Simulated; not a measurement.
Reactions of `CC(F)OC=N`.

Isolated molecules relaxed with PBE0-D4/def2-TZVP; ΔE leaves out vibrations. CCSD(T)/CBS is the MP2 limit (def2-TZVPP, def2-QZVPP) plus CCSD(T) − MP2 in def2-TZVPP, frozen cores. This one scheme is used for every species, atoms too. Functionals use def2-TZVPP. No spin–orbit coupling; open shells (•) take unrestricted orbitals. Spin–orbit coupling would lower the free atoms: a little for C, F, O. For Br, Ge, Se outer-core shells are correlated without core-valence functions, so the limit isn't a true one: a few kJ/mol of doubt a bond, and 10 to 20 or more in all where bonds break to atoms. Scalar relativity is left out up to krypton. One conformer a species, not always the lowest.

```json
{"reaction": "`CC(F)OC=N` + `Cl[SiH2][SeH]` → `C[Se][SiH2]Cl` + `N=COCF`", "HF/CBS(def2) (kJ/mol)": "52", "MP2/CBS(def2) (kJ/mol)": "43", "B2PLYP (kJ/mol)": "44", "PBE0-D4 (kJ/mol)": "44"}
{"reaction": "`CC(F)OC=N` → 3 C• + F• + 6 H• + N• + O•", "HF/CBS(def2) (kJ/mol)": "3365", "MP2/CBS(def2) (kJ/mol)": "4933", "B2PLYP (kJ/mol)": "4784", "PBE0-D4 (kJ/mol)": "4857"}
{"reaction": "`CC(F)OC=N` + disilane → `CC(F)[SiH2][SiH3]` + `N=CO`", "HF/CBS(def2) (kJ/mol)": "-1", "MP2/CBS(def2) (kJ/mol)": "-23", "B2PLYP (kJ/mol)": "-15", "PBE0-D4 (kJ/mol)": "-20"}
{"reaction": "`CC(F)OC=N` + `OCS` → `N=CSCO` + `CC(O)F`", "HF/CBS(def2) (kJ/mol)": "9", "MP2/CBS(def2) (kJ/mol)": "-21", "B2PLYP (kJ/mol)": "-14", "PBE0-D4 (kJ/mol)": "-17"}
{"reaction": "`CC(F)OC=N` + H₂ → `N=COCF` + CH₄", "HF/CBS(def2) (kJ/mol)": "-38", "MP2/CBS(def2) (kJ/mol)": "-16", "B2PLYP (kJ/mol)": "-27", "PBE0-D4 (kJ/mol)": "-23"}
{"reaction": "`CC(F)OC=N` → `[CH2]` (triplet) + `N=COCF`", "HF/CBS(def2) (kJ/mol)": "337", "MP2/CBS(def2) (kJ/mol)": "497", "B2PLYP (kJ/mol)": "473", "PBE0-D4 (kJ/mol)": "479"}
{"reaction": "`CC(F)OC=N` + HCl → `N=CCl` + `CC(O)F`", "HF/CBS(def2) (kJ/mol)": "36", "MP2/CBS(def2) (kJ/mol)": "26", "B2PLYP (kJ/mol)": "27", "PBE0-D4 (kJ/mol)": "28"}
{"reaction": "`CC(F)OC=N` → `[CH]F` + `COC=N`", "HF/CBS(def2) (kJ/mol)": "370", "MP2/CBS(def2) (kJ/mol)": "442", "B2PLYP (kJ/mol)": "411", "PBE0-D4 (kJ/mol)": "438"}
{"reaction": "`CC(F)OC=N` + `[OH][GeH]` → `C[O][GeH]` + `N=COCF`", "HF/CBS(def2) (kJ/mol)": "91", "MP2/CBS(def2) (kJ/mol)": "105", "B2PLYP (kJ/mol)": "94", "PBE0-D4 (kJ/mol)": "96"}
{"reaction": "`CC(F)OC=N` + HBr → `CC(F)Br` + `N=CO`", "HF/CBS(def2) (kJ/mol)": "13", "MP2/CBS(def2) (kJ/mol)": "-5", "B2PLYP (kJ/mol)": "0", "PBE0-D4 (kJ/mol)": "-1"}
```

Question: Give the CCSD(T)/CBS values in the same order. (An estimate is asked.)

Answer: the program gave: 46, 4821, -19, -16, -19, 484, 29, 415, 100, 1 kJ/mol.

Largest T1 diagnostic: 0.018, for `[CH]F`.

Wall times of runs on species here (2 to 14 atoms): PBE0-D4/def2-TZVPP single point (21 runs), 0.05 to 10 s each on 2 to 4 threads; CCSD(T)/def2-QZVPP single point (8 runs), 0.15 s to 9.2 min each on 2 threads, plus one NVIDIA H100 GPU for one of the runs; PBE0-D4/def2-TZVP relaxation (21 runs), 0.15 to 64 s each on 2 to 4 threads; CCSD(T)/def2-TZVPP single point (21 runs), 0.1 s to 12 min each on 2 to 4 threads; MP2/def2-QZVPP single point (12 runs), 7.5 to 53 s each on 2 to 4 threads; PBE0-D4/def2-TZVP vibrational analysis (19 runs), 0.15 s to 3.9 min each on 2 to 4 threads. They ran on various AMD EPYC, Arm Neoverse and Intel Xeon processors (where recorded). Some hosts and some GPUs were shared, and the program was a development build.
